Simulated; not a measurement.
Program: an electronic-structure code.

The input (input.yaml):

```yaml
crystal:
  periodic: [false, false, false]
  atoms:
    - { symbol: B, position_ang: [-0.04772, 0.572234, -0.119354] }
    - { symbol: F, position_ang: [0.145091, 1.378484, 0.912821] }
    - { symbol: F, position_ang: [0.989184, 0.003798, -0.719636] }
    - { symbol: F, position_ang: [-1.271507, 0.359637, -0.576787] }
    - { symbol: Si, position_ang: [0.136323, -2.66774, 1.161041] }
    - { symbol: H, position_ang: [-0.564819, -2.769072, -0.162251] }
    - { symbol: H, position_ang: [1.595733, -2.974437, 0.99513] }
    - { symbol: H, position_ang: [-0.485517, -3.620061, 2.141262] }
    - { symbol: H, position_ang: [-0.012468, -1.267244, 1.695175] }
basis:
  gaussian: { orbitals: def2-SVP }
hamiltonian:
  xc: pbe
  dispersion: d4
neb:
  order_check: false
  images: 7
  f_tol: 0.05
  max_iterations: 6
  final_atoms:
    - { symbol: B, position_ang: [-0.10559418, -0.61010619, -0.24895427] }
    - { symbol: F, position_ang: [0.55022195, 0.29119315, 1.95834541] }
    - { symbol: F, position_ang: [0.74327611, -0.06084171, -1.11160719] }
    - { symbol: F, position_ang: [-1.22007148, 0.10891743, 0.00911687] }
    - { symbol: Si, position_ang: [0.16711521, -2.45390795, 0.56058954] }
    - { symbol: H, position_ang: [-0.13318588, -3.52696475, -0.45522892] }
    - { symbol: H, position_ang: [1.59116737, -2.61738956, 1.01074532] }
    - { symbol: H, position_ang: [-0.75496858, -2.64975995, 1.73276244] }
    - { symbol: H, position_ang: [-0.35366052, 0.53445852, 1.87163181] }
  initial_path:
    images:
      - { positions_ang: [[-0.04772, 0.572234, -0.119354], [0.145091, 1.378484, 0.912821], [0.989184, 0.003798, -0.719636], [-1.271507, 0.359637, -0.576787], [0.136323, -2.66774, 1.161041], [-0.564819, -2.769072, -0.162251], [1.595733, -2.974437, 0.99513], [-0.485517, -3.620061, 2.141262], [-0.012468, -1.267244, 1.695175]] }
      - { positions_ang: [[-0.03684932, 0.4285622, -0.09067407], [0.1097423, 1.03492876, 1.10094909], [1.02581642, 0.00190002, -0.7072413], [-1.24124499, 0.26812245, -0.5973867], [0.12614831, -2.53394828, 1.04902374], [-0.5979918, -2.82236791, -0.16432828], [1.56775522, -2.87707477, 0.92254664], [-0.47272039, -3.26875562, 2.12365818], [0.00364426, -1.21576786, 1.6908537]] }
      - { positions_ang: [[-0.02597864, 0.28489039, -0.06199414], [0.07439359, 0.69137353, 1.28907719], [1.06244884, 2.05e-06, -0.6948466], [-1.21098299, 0.1766079, -0.6179864], [0.11597362, -2.40015656, 0.93700648], [-0.6311646, -2.87566381, -0.16640556], [1.53977744, -2.77971254, 0.84996328], [-0.45992378, -2.91745024, 2.10605435], [0.01975653, -1.16429171, 1.68653239]] }
      - { positions_ang: [[-0.01510795, 0.14121859, -0.03331421], [0.03904489, 0.34781829, 1.47720528], [1.09908125, -0.00189593, -0.6824519], [-1.18072098, 0.08509335, -0.63858609], [0.10579892, -2.26636484, 0.82498922], [-0.6643374, -2.92895972, -0.16848284], [1.51179966, -2.68235031, 0.77737992], [-0.44712717, -2.56614486, 2.08845053], [0.03586879, -1.11281557, 1.68221109]] }
      - { positions_ang: [[-0.00423727, -0.00245322, -0.00463428], [0.00369618, 0.00426305, 1.66533337], [1.13571367, -0.0037939, -0.67005719], [-1.15045897, -0.0064212, -0.65918579], [0.09562423, -2.13257312, 0.71297196], [-0.69751021, -2.98225562, -0.17056013], [1.48382188, -2.58498809, 0.70479656], [-0.43433057, -2.21483948, 2.07084671], [0.05198105, -1.06133943, 1.67788979]] }
      - { positions_ang: [[-0.0295765, -0.15436646, -0.06571428], [0.14032762, 0.07599558, 1.73858638], [1.03760428, -0.01805585, -0.78044469], [-1.1678621, 0.02241346, -0.49211013], [0.11349697, -2.21290683, 0.67487636], [-0.55642913, -3.11843291, -0.24172732], [1.51065825, -2.59308845, 0.78128375], [-0.51449007, -2.3235696, 1.98632564], [-0.04942934, -0.66238994, 1.72632529]] }
      - { positions_ang: [[-0.05491573, -0.3062797, -0.12679427], [0.27695906, 0.1477281, 1.81183939], [0.93949489, -0.0323178, -0.89083219], [-1.18526522, 0.05124812, -0.32503446], [0.13136972, -2.29324054, 0.63678075], [-0.41534804, -3.25461019, -0.31289452], [1.53749463, -2.60118882, 0.85777094], [-0.59464957, -2.43229971, 1.90180457], [-0.15083973, -0.26344046, 1.7747608]] }
      - { positions_ang: [[-0.08025495, -0.45819294, -0.18787427], [0.41359051, 0.21946063, 1.8850924], [0.8413855, -0.04657976, -1.00121969], [-1.20266835, 0.08008278, -0.1579588], [0.14924246, -2.37357425, 0.59868515], [-0.27426696, -3.39078747, -0.38406172], [1.564331, -2.60928919, 0.93425813], [-0.67480908, -2.54102983, 1.81728351], [-0.25225012, 0.13550903, 1.8231963]] }
      - { positions_ang: [[-0.10559418, -0.61010619, -0.24895427], [0.55022195, 0.29119315, 1.95834541], [0.74327611, -0.06084171, -1.11160719], [-1.22007148, 0.10891743, 0.00911687], [0.16711521, -2.45390795, 0.56058954], [-0.13318588, -3.52696475, -0.45522892], [1.59116737, -2.61738956, 1.01074532], [-0.75496858, -2.64975995, 1.73276244], [-0.35366052, 0.53445852, 1.87163181]] }
  n_images: 5
```

Run as:

```bash
$ dft run input.yaml --threads 2 --pin off --max-ram 3072MiB --backend cpu --events-out ev --progress --plain --runs-dir out
```

**Question.** What does the program answer?

**Answer.** The program refused the input.

```
Error: YAML parse error: error: line 44 column 3: unknown field `n_images`, expected one of images, spring, climbing, order_check, relax_end_points, f_tol, exx_force_gate, max_iterations, max_displacement, density_extrapolation, optimiser, initial_path, freeze_fraction, magnetization_jump, magnetization_bend, levels_near_fermi, parallel_images, constraints, final_atoms
  --> <input>:44:3
   |
42 |       - { positions_ang: [[-0.08025495, -0.45819294, -0.18787427], …
43 |       - { positions_ang: [[-0.10559418, -0.61010619, -0.24895427], …
44 |   n_images: 5
   |   ^ unknown field `n_images`, expected one of images, spring, climbing, order_check, relax_end_points, f_tol, exx_force_gate, max_iterations, max_displacement, density_extrapolation, optimiser, initial_path, freeze_fraction, magnetization_jump, magnetization_bend, levels_near_fermi, parallel_images, constraints, final_atoms
```

Cost: the PBE-D4/def2-SVP path search behind this (9 atoms in its input) lasted 0.03 s of wall time on 2 threads of Arm Neoverse V1. The host was shared with other jobs. The program was a development build.
